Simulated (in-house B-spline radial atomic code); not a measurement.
The outermost shell (largest non-relativistic mean radius) with and without relativity; Dirac values are averaged over j. Computed with a B-spline radial code for spherical atoms: non-relativistic Hartree-Fock and Dirac-Hartree-Fock, averages of the configuration (point nuclei without relativity, finite nuclei with it).

For ions that NIST doesn't list, the configuration is carried over from the isoelectronic series.

```json
{"ion": "O4+", "configuration": "[He] 2s2", "outermost shell": "2s", "radius non-relativistic (bohr)": "0.93594", "radius Dirac (bohr)": "0.93503", "radius change (%)": "-0.097072", "level non-relativistic (eV)": "-111.314", "level Dirac (eV)": "-111.41", "spin-orbit splitting (eV)": "-"}
{"ion": "Fe4+", "configuration": "[Ar] 3d4", "outermost shell": "?", "radius non-relativistic (bohr)": "?", "radius Dirac (bohr)": "?", "radius change (%)": "?", "level non-relativistic (eV)": "?", "level Dirac (eV)": "?", "spin-orbit splitting (eV)": "?"}
{"ion": "Ru4+", "configuration": "[Kr] 4d4", "outermost shell": "4d", "radius non-relativistic (bohr)": "1.3593", "radius Dirac (bohr)": "1.3691", "radius change (%)": "0.72424", "level non-relativistic (eV)": "-59.818", "level Dirac (eV)": "-59.132", "spin-orbit splitting (eV)": "0.43529"}
{"ion": "Pd4+", "configuration": "[Kr] 4d6", "outermost shell": "4d", "radius non-relativistic (bohr)": "1.2395", "radius Dirac (bohr)": "1.2478", "radius change (%)": "0.67124", "level non-relativistic (eV)": "-66.000", "level Dirac (eV)": "-65.234", "spin-orbit splitting (eV)": "0.6252"}
{"ion": "Tb4+", "configuration": "[Xe] 4f7", "outermost shell": "5p", "radius non-relativistic (bohr)": "1.4923", "radius Dirac (bohr)": "1.4564", "radius change (%)": "-2.4067", "level non-relativistic (eV)": "-73.599", "level Dirac (eV)": "-75.264", "spin-orbit splitting (eV)": "5.5779"}
{"ion": "Ho4+", "configuration": "[Xe] 4f9", "outermost shell": "?", "radius non-relativistic (bohr)": "?", "radius Dirac (bohr)": "?", "radius change (%)": "?", "level non-relativistic (eV)": "?", "level Dirac (eV)": "?", "spin-orbit splitting (eV)": "?"}
{"ion": "Re4+", "configuration": "[Xe] 4f14 5d3", "outermost shell": "5d", "radius non-relativistic (bohr)": "1.5748", "radius Dirac (bohr)": "1.5964", "radius change (%)": "1.3711", "level non-relativistic (eV)": "-53.439", "level Dirac (eV)": "-52.042", "spin-orbit splitting (eV)": "1.0974"}
{"ion": "Md4+", "configuration": "[Rn] 5f11", "outermost shell": "6p", "radius non-relativistic (bohr)": "1.5867", "radius Dirac (bohr)": "1.472", "radius change (%)": "-7.225", "level non-relativistic (eV)": "-70.709", "level Dirac (eV)": "-77.5", "spin-orbit splitting (eV)": "19.53"}
{"ion": "Ts4+", "configuration": "[Rn] 5f14 6d10 7s2 7p1", "outermost shell": "7p", "radius non-relativistic (bohr)": "2.5326", "radius Dirac (bohr)": "2.3336", "radius change (%)": "-7.8598", "level non-relativistic (eV)": "-41.475", "level Dirac (eV)": "-44.878", "spin-orbit splitting (eV)": "12.135"}
```

Q: Fill in the row of Fe4+.

A: outermost shell: 3d; radius non-relativistic (bohr): 0.91146; radius Dirac (bohr): 0.91449; radius change (%): 0.33186; level non-relativistic (eV): -75.156; level Dirac (eV): -74.763; spin-orbit splitting (eV): 0.18885.

Q: Fill in the row of Ho4+.

A: outermost shell: 5p; radius non-relativistic (bohr): 1.4509; radius Dirac (bohr): 1.4115; radius change (%): -2.7142; level non-relativistic (eV): -75.672; level Dirac (eV): -77.672; spin-orbit splitting (eV): 6.3363.

Timing: 18 timed runs behind this took 0.02 to 1.9 s of wall time each (median 0.24 s), on one thread (processor not recorded).
